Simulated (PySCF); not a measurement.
Al(F)(vinyl)2 (C4H6AlF), SMILES [CH](=C)[Al]([CH]=C)[F].

Geometry optimised at B3LYP-D3(BJ)/def2-SVP. The structure was generated by enumeration; whether it is a known compound was not checked. One conformer was computed; it need not be the lowest.

Two levels are set side by side: TDA-PBE/def2-SVPD (PySCF) and TDA-CAM-B3LYP/def2-SVPD (PySCF). Vertical, same geometry. The lowest singlet is HOMO→LUMO 99 % with PBE and HOMO−1→LUMO 94 % with the other functional; states are paired by order. Differences are taken from unrounded values.

```json
[
 {"quantity": "lowest singlet excitation (eV)", "TDA-CAM-B3LYP": "5.36", "TDA-PBE": "4.52", "TDA-PBE minus TDA-CAM-B3LYP": "-0.84"},
 {"quantity": "lowest triplet excitation (TDA) (eV)", "TDA-CAM-B3LYP": "4.00", "TDA-PBE": "4.04", "TDA-PBE minus TDA-CAM-B3LYP": "0.04"},
 {"quantity": "first bright state (f over 0.05) (eV)", "TDA-CAM-B3LYP": "6.31", "TDA-PBE": "6.26", "TDA-PBE minus TDA-CAM-B3LYP": "-0.04"},
 {"quantity": "its oscillator strength", "TDA-CAM-B3LYP": "0.11", "TDA-PBE": "0.09", "TDA-PBE minus TDA-CAM-B3LYP": "-0.02"}
]
```

Functionals without exact exchange tend to place singlet excitations lower, as here. Differences between two approximate levels are no errors against the true value.

Rough cost on one machine, each run with all the roots and properties that it gave: TDA-CAM-B3LYP against TDA-PBE about 4 times.
